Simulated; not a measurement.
`[GaH2][I]` + `[CH3][In]([OH])[Br]` → `[CH3][In]([OH])[GaH2]` + `BrI`  (formal exchange of groups at a Ga–I bond)

Computed with an electronic-structure code on PBE0-D4/def2-TZVP structures; ΔE is electronic, products minus reactants. CCSD(T)/CBS is the MP2 limit (def2-TZVPP, def2-QZVPP) plus CCSD(T) − MP2 in def2-TZVPP, frozen cores. Elements past krypton have def2 core potentials. For Br, Ga, I, In outer-core shells are correlated without core-valence functions, which leaves a few kJ/mol of doubt a bond. Scalar relativity is left out up to krypton. One conformer a species, not always the lowest.

```
                species  CCSD(T)/CBS(def2) energy (Eh)
            `[GaH2][I]`                    -2222.61527
  `[CH3][In]([OH])[Br]`                    -2878.84914
`[CH3][In]([OH])[GaH2]`                    -2230.60338
                  `BrI`                    -2870.75852
```

Work out ΔE.

ΔE = (-2230.60338) + (-2870.75852) − (-2222.61527) − (-2878.84914) = 0.10251 Eh = +2.79 eV.

Largest T1 diagnostic among the species: 0.015.

From BLYP to BHLYP (50 % exact exchange), in def2-TZVPP and without D4, ΔE moves by +0.37 eV. In def2-TZVPP, CCSD(T) changes the Hartree–Fock value by −0.32 eV (the triples alone add −0.02 eV) and MP2 changes it by −0.17 eV.

Wall times of runs on species here (2 to 10 atoms): PBE0-D4/def2-TZVPP single point (4 runs), 0.5 to 5 s each on 2 to 4 threads; PBE0-D4/def2-TZVP vibrational analysis (4 runs), 6.5 to 97 s each on 2 to 4 threads, plus one NVIDIA H100 GPU for 2 of the runs. They ran on AMD EPYC 7R13 or Arm Neoverse V2 (where recorded). Some hosts and some GPUs were shared, so the times are rough. The program was a development build.
